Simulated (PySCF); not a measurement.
The 27-electron isoelectronic series, spin-free X2C

All values are computed (PySCF 2.14, energy differences of UHF-based or UKS calculations, no spin-orbit coupling). Each ion has its own even-tempered basis scaled to its charge (17s13p7d4f3g for the first); frozen: [Ne]. Ionisation energies in eV.

```json
{"ion": "Pb⁵⁵⁺", "configuration": "[Ar] 3d9 (2D)", "UHF": "5600.1", "LDA": "5599.6", "PBE": "5598.2", "PBE0": "5599.3", "r2SCAN": "5598.0", "MP2 (outer shells)": "5601.9", "NIST (with spin-orbit, Breit and QED)": "5555 ± 5 (t)"}
{"ion": "Bi⁵⁶⁺", "configuration": "[Ar] 3d9 (2D)", "UHF": "5789.3", "LDA": "5788.7", "PBE": "5787.4", "PBE0": "5788.5", "r2SCAN": "5787.1", "MP2 (outer shells)": "5791.1", "NIST (with spin-orbit, Breit and QED)": "5740 ± 5 (t)"}
{"ion": "Po⁵⁷⁺", "configuration": "[Ar] 3d9 (2D)", "UHF": "5981.5", "LDA": "5980.9", "PBE": "5979.5", "PBE0": "5980.7", "r2SCAN": "5979.3", "MP2 (outer shells)": "5983.3", "NIST (with spin-orbit, Breit and QED)": "5930 ± 6 (t)"}
{"ion": "At⁵⁸⁺", "configuration": "[Ar] 3d9 (2D)", "UHF": "6177.1", "LDA": "6176.3", "PBE": "6175.0", "PBE0": "6176.1", "r2SCAN": "6174.7", "MP2 (outer shells)": "6178.9", "NIST (with spin-orbit, Breit and QED)": "6122 ± 6 (t)"}
{"ion": "Rn⁵⁹⁺", "configuration": "[Ar] 3d9 (2D)", "UHF": "6375.7", "LDA": "6374.9", "PBE": "6373.6", "PBE0": "6374.7", "r2SCAN": "6373.3", "MP2 (outer shells)": "6377.5", "NIST (with spin-orbit, Breit and QED)": "6318 ± 7 (t)"}
{"ion": "Fr⁶⁰⁺", "configuration": "[Ar] 3d9 (2D)", "UHF": "6577.6", "LDA": "6576.7", "PBE": "6575.4", "PBE0": "6576.6", "r2SCAN": "6575.1", "MP2 (outer shells)": "6579.4", "NIST (with spin-orbit, Breit and QED)": "6516 ± 10 (t)"}
{"ion": "Ra⁶¹⁺", "configuration": "[Ar] 3d9 (2D)", "UHF": "6782.6", "LDA": "6781.7", "PBE": "6780.3", "PBE0": "6781.5", "r2SCAN": "6780.1", "MP2 (outer shells)": "6784.4", "NIST (with spin-orbit, Breit and QED)": "6718 ± 12 (t)"}
{"ion": "Ac⁶²⁺", "configuration": "[Ar] 3d9 (2D)", "UHF": "6990.9", "LDA": "6989.9", "PBE": "6988.5", "PBE0": "6989.8", "r2SCAN": "6988.3", "MP2 (outer shells)": "6992.7", "NIST (with spin-orbit, Breit and QED)": "6923 ± 15 (t)"}
{"ion": "Th⁶³⁺", "configuration": "[Ar] 3d9 (2D)", "UHF": "7202.4", "LDA": "7201.3", "PBE": "7199.9", "PBE0": "7201.2", "r2SCAN": "7199.7", "MP2 (outer shells)": "7204.2", "NIST (with spin-orbit, Breit and QED)": "7130 ± 19 (t)"}
{"ion": "Pa⁶⁴⁺", "configuration": "[Ar] 3d9 (2D)", "UHF": "7417.1", "LDA": "7415.9", "PBE": "7414.6", "PBE0": "7415.8", "r2SCAN": "7414.3", "MP2 (outer shells)": "7418.9", "NIST (with spin-orbit, Breit and QED)": "7341 ± 24 (t)"}
```

Each ion has its own basis, so a series isn't perfectly smooth.

NIST values marked (s) are semi-empirical, (t) theoretical. Open shells are high-spin determinants of the terms that Hund's rules give.

Spin-orbit coupling of the open shells is absent from the calculated values and included in NIST's; it grows fast with Z.
